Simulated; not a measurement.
Question: Cf13+, configuration [Hg] 5f3 6p2 (the NIST ground configuration). Method: Dirac Kohn-Sham, exchange-only PBE, spin-unpolarised, spherical densities, finite nucleus; open shells fill j = l - 1/2 first; Fermi nuclear charge, rms radius 5.84 fm (estimated from 0.836 A^(1/3) + 0.57 fm); computed with a radial shooting solver on a logarithmic mesh with Libxc functionals.

Spin-orbit splittings of the eigenvalues, e(l+1/2) - e(l-1/2), with zeta = 2 splitting/(2l+1) and mean radii in bohr:

shell  occ.  splitting (eV)  zeta (eV)  <r> j=l-1/2  <r> j=l+1/2
2p        6            5266       3510      0.04100      0.05209
3p        6            1233      822.2       0.1250       0.1448
3d       10           240.6      96.24       0.1244       0.1301
4p        6           332.3      221.5       0.2856       0.3237
4d       10           59.71      23.88       0.3179       0.3289
4f       14           16.41      4.688       0.3123       0.3176
5p        6           86.83      57.89       0.6030       0.6779
5d       10               ?          ?       0.7321       0.7551
5f        3           2.627     0.7505       0.9003       0.9125
6p        2           23.43      15.62        1.212        1.340
6d        0           3.618      1.447        1.510        1.545

Estimate the 5d splitting.

Answer: 13.59 eV (zeta = 5.435 eV).

Run time: the calculation behind this needed 0.2 s of wall time on one thread (processor not recorded).
